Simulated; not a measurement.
Starting geometry of a relaxation: Cl3Cu3, start arrangement: zigzag chain, atoms in the order Cu-Cl-Cu-Cl-Cu-Cl.

```xyz
6

Cu    -0.5781     0.0000    -5.0295
Cl     0.5781     0.0000    -3.0177
Cu    -0.5781     0.0000    -1.0059
Cl     0.5781     0.0000     1.0059
Cu    -0.5781     0.0000     3.0177
Cl     0.5781     0.0000     5.0295
```
Charge 0, spin multiplicity 1.

**Question.** Does this structure survive relaxation with PBE0-D3(BJ)/def2-TZVP, restricted, and what comes out?

**Answer.** After 33 energy evaluations the energy has fallen by 94.9 kcal/mol and the atoms rearrange to a network that is planar, 9 bonds (3 Cl with 2 neighbours, 3 Cu with 4 neighbours). Against the start: Newly counted as bonds: Cu1–Cu3 (4.02 → 2.62 Å), Cu1–Cu5 (8.05 → 2.62 Å), Cu1–Cl6 (10.13 → 2.18 Å), Cu3–Cu5 (4.02 → 2.62 Å). The end point (D3h): minimum.

Final geometry:
```xyz
6

Cu    -1.4382     0.0000    -0.4717
Cl    -0.5122     0.0000    -2.4427
Cu     1.1273     0.0000    -1.0093
Cl     2.3717     0.0000     0.7778
Cu     0.3107     0.0000     1.4811
Cl    -1.8592     0.0000     1.6649
```

Bonds are judged by distance (1.2 times the sum of covalent radii, 1.32 for bridging hydrogen, 1.5 where pieces are held stiffly; atoms across a flat four-ring of two O, N, S or halogen bridges, and doubly bridged s-block atoms, are not joined).
